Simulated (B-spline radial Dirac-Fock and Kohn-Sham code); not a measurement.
## X-ray scattering factor of Bk⁷⁶⁺

System: berkelium as Bk⁷⁶⁺ in the configuration 1s2 2s2 2p6 3s2 3p6 3d3.

Input of the calculation (task.json; shells as n, l, electrons):

```json
{"items": [{
  "Z": 97,
  "q": 76,
  "cfg": [[1, 0, 2], [2, 0, 2], [2, 1, 6], [3, 0, 2], [3, 1, 6], [3, 2, 3]],
  "A": 247,
  "rrms": 5.8153,
  "do": ["scatter"],
  "s": [0.0, 0.05, 0.1, 0.15, 0.2, 0.25, 0.3, 0.35, 0.4, 0.45, 0.5, 0.6, 0.7, 0.8, 0.9, 1.0, 1.1, 1.2, 1.4, 1.6, 1.8, 2.0, 2.5, 3.0, 3.5, 4.0, 5.0, 6.0],
  "pz": [0, 0.1, 0.14, 0.2, 0.29, 0.41, 0.58, 0.82, 1.2, 1.7, 2.4, 3.4, 4.8, 6.8, 9.7, 14.0, 20.0, 28.0, 39.0, 56.0, 80.0],
  "hv_scatter": [1000, 2000, 5000, 10000, 17479.3, 100000, 200000, 1000000]
}]}
```

Launch: `python xray_run.py task.json out`

Level of theory: configuration-average Dirac-Fock orbitals; a radial B-spline solver. f₀ is the Fourier transform of the spherical electron density, S the Waller-Hartree incoherent function, and s = sin θ/λ.

```
s (Å⁻¹)      f₀       S
      0  21.000   0.000
   0.05  20.996   0.004
    0.1  20.983   0.017
   0.15  20.961   0.039
    0.2  20.931   0.070
   0.25  20.892   0.109
    0.3  20.844   0.156
   0.35  20.788   0.212
    0.4  20.724   0.275
   0.45  20.652   0.347
    0.5  20.572   0.427
    0.6  20.387   0.609
    0.7  20.173   0.819
    0.8  19.929   1.056
    0.9  19.659   1.316
      1  19.363   1.599
    1.1  19.044   1.900
    1.2  18.703   2.218
    1.4  17.968   2.893
    1.6  17.175   3.605
    1.8  16.342   4.335
      2  15.488   5.067
    2.5  13.364   6.837
      3  11.414   8.433
    3.5   9.763   9.818
      4   8.450  10.997
      5   6.706  12.841
      6   5.715  14.198
```

f₀ starts at the number of electrons, 21, and has fallen to half at s ≈ 3.28 Å⁻¹. The sum of ⟨r²⟩ over the electrons is 0.2360 bohr².
